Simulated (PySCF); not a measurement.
Species: C₈H₁₁ (doublet state).
Z-matrix (Å and degrees, PBE0-D3(BJ)/def2-SVP geometry), rows numbered from 1:
```
C 
C   1  1.4896
C   2  1.3981  1  124.66
C   3  1.3876  2  120.88  1   179.11
C   4  1.4897  3  124.56  2  -179.87
C   5  1.4952  4  113.60  3    -1.68
C   6  1.3346  5  123.13  4     1.73
C   7  1.4953  6  124.07  5    -0.01
H   1  1.1067  2  112.08  3   -68.05
H   1  1.1041  2  112.27  3    51.00
H   1  1.0987  2  111.59  3   171.85
H   2  1.0948  1  118.16  3   178.59
H   4  1.0948  3  118.00  2     0.06
H   5  1.1095  4  109.98  3   121.42
H   5  1.1087  4  110.04  3  -125.07
H   6  1.0946  5  117.30  4  -178.31
H   7  1.0949  6  119.31  5   179.96
H   8  1.1062  3  109.54  2   -55.08
H   8  1.1068  3  109.36  2    58.38
```

The hyperfine couplings belong to this conformer and change with its torsions.

The species is `C1CC=CCC=1[CH]C` [radical].

The calculation used PySCF, UKS B3LYP, IGLO-III on C, pcH-1 on H, non-relativistic, mean-field spin-orbit, GIAO. One conformer (not necessarily the lowest) at the PBE0-D3(BJ)/def2-SVP geometry, without solvent, vibrations or thermal averaging. Stability of the SCF solution: not tested. ⟨S²⟩ is 0.777 where a pure state has 0.75.

The largest Mulliken spin populations are on C2 (+0.68), C4 (+0.61), C3 (-0.25) and C1 (-0.07). The angles at C2 add up to 360.0°, so it is planar; its axial dipolar tensor and the negative coupling of its proton fit spin in a p orbital normal to that plane.

Problem. Test a(H) = Q·ρ(C) for the protons on planar carbons with a spin population beyond ±0.08.

Solution. 
```json
{"H": "H12", "C": "C2", "ρ(C)": "+0.681", "a(H) (G)": "-15.24", "a/ρ (G)": "-22.4"}
{"H": "H13", "C": "C4", "ρ(C)": "+0.613", "a(H) (G)": "-13.51", "a/ρ (G)": "-22.0"}
```

A least-squares line through the origin gives Q = -22.2 G with Mulliken populations. In every row coupling and population have opposite signs.

Problem. How do the β-proton couplings of this frozen conformer go with θ, the angle between the C–H bond and the normal to the plane of the spin centre's three neighbours, both seen down the bond from centre to carbon?

Solution. 
```json
{"β H": "H9", "on": "C1", "centre": "C2", "θ (°)": "21", "cos²θ": "0.87", "a (G)": "+33.24"}
{"β H": "H10", "on": "C1", "centre": "C2", "θ (°)": "40", "cos²θ": "0.59", "a (G)": "+22.84"}
{"β H": "H11", "on": "C1", "centre": "C2", "θ (°)": "81", "cos²θ": "0.02", "a (G)": "+1.68"}
{"β H": "H14", "on": "C5", "centre": "C4", "θ (°)": "31", "cos²θ": "0.73", "a (G)": "+23.11"}
{"β H": "H15", "on": "C5", "centre": "C4", "θ (°)": "35", "cos²θ": "0.67", "a (G)": "+21.69"}
```

Fitting the Heller–McConnell form a = ρ(B0 + B2 cos²θ), with Mulliken ρ = 0.68 and 0.61, gives B0 = 1.0 G and B2 = 53.2 G, with a largest miss of 1.3 G.

Problem. What would the freely rotating methyl group on C1 show?

Solution. Three equal couplings, a 1:3:3:1 quartet. The mean of the three values of this geometry estimates the splitting: 19.3 G, or 54.0 MHz (three bonds 120° apart have a mean cos²θ of 1/2 at any torsion).

Couplings in gauss use g_iso = 2.0026.

Run time: the PySCF run behind this (19 atoms in its input) took 3 min on one thread (processor not recorded).
